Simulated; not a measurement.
Values are calculated unless marked as measured or tabulated.
The table gives one normalised radial function P(r) = r R(r) (large component) of Bk4+ in [Rn] 5f7 (r in bohr). Code: a radial shooting solver on a logarithmic mesh with Libxc functionals. Model: Dirac Kohn-Sham, PBE, spin-unpolarised, spherical densities, finite nucleus; open shells are shared between the two j in proportion to 2j + 1; Fermi nuclear charge, rms radius 5.82 fm (estimated from 0.836 A^(1/3) + 0.57 fm).

| r | P |
|---|---|
| 0.001105 | 0.0019 |
| 0.001276 | 0.0024 |
| 0.001485 | 0.0032 |
| 0.001729 | 0.0042 |
| 0.002013 | 0.0055 |
| 0.002343 | 0.0072 |
| 0.002728 | 0.0094 |
| 0.003175 | 0.0122 |
| 0.003697 | 0.0158 |
| 0.004304 | 0.0203 |
| 0.00501 | 0.0261 |
| 0.005786 | 0.0328 |
| 0.006736 | 0.0415 |
| 0.007841 | 0.0521 |
| 0.009129 | 0.0648 |
| 0.01063 | 0.0796 |
| 0.01237 | 0.0964 |
| 0.0144 | 0.1147 |
| 0.01677 | 0.1338 |
| 0.01952 | 0.1522 |
| 0.02272 | 0.1676 |
| 0.02645 | 0.1772 |
| 0.03055 | 0.1776 |
| 0.03557 | 0.1650 |
| 0.04141 | 0.1354 |
| 0.0482 | 0.0866 |
| 0.05612 | 0.0193 |
| 0.06533 | -0.0611 |
| 0.07605 | -0.1436 |
| 0.08854 | -0.2112 |
| 0.1031 | -0.2436 |
| 0.12 | -0.2225 |
| 0.1386 | -0.1451 |
| 0.1613 | -0.0108 |
| 0.1878 | 0.1480 |
| 0.2186 | 0.2832 |
| 0.2545 | 0.3410 |
| 0.2963 | 0.2838 |
| 0.345 | 0.1106 |
| 0.4016 | -0.1332 |
| 0.4675 | -0.3652 |
| 0.5443 | -0.4940 |
| 0.6336 | -0.4557 |
| 0.7317 | -0.2574 |
| 0.8519 | 0.0722 |
| 0.9917 | 0.4348 |
| 1.155 | 0.7353 |
| 1.344 | 0.9075 |
| 1.565 | 0.9295 |
| 1.822 | 0.8226 |
| 2.121 | 0.6375 |
| 2.469 | 0.4334 |
| 2.874 | 0.2572 |
| 3.319 | 0.1364 |
| 3.864 | 0.0588 |
| 4.498 | 0.0208 |
| 5.237 | 0.0058 |
| 6.096 | 0.0013 |
| 7.097 | 0.0002 |

Which n and l does it have? It may be an empty orbital.

Answer. n = 6, l = 1: the number of nodes gives n - l - 1 = 4, the rise at small r points to l (this Dirac orbital starts outside the nucleus as r^gamma with gamma = sqrt((l + 1)^2 - (Z/c)^2) = 1.87; the j = 3/2 orbital of l + 1 starts with the same power, but with a smaller coefficient, and then steepens), and the extent must fit the shell. The curve is that of 6p3/2; the two j differ most near the nucleus, where j = l - 1/2 has the larger amplitude, and in heavy atoms j = l - 1/2 is also the more compact. 6p3/2: eigenvalue -60.931 eV, 4 radial nodes at r = 0.0583, 0.163, 0.371, 0.826 bohr, <r> = 1.64 bohr, 90 % of the charge inside 2.34 bohr.

Cost: the calculation behind this took 0.19 s of wall time on one thread (processor not recorded).
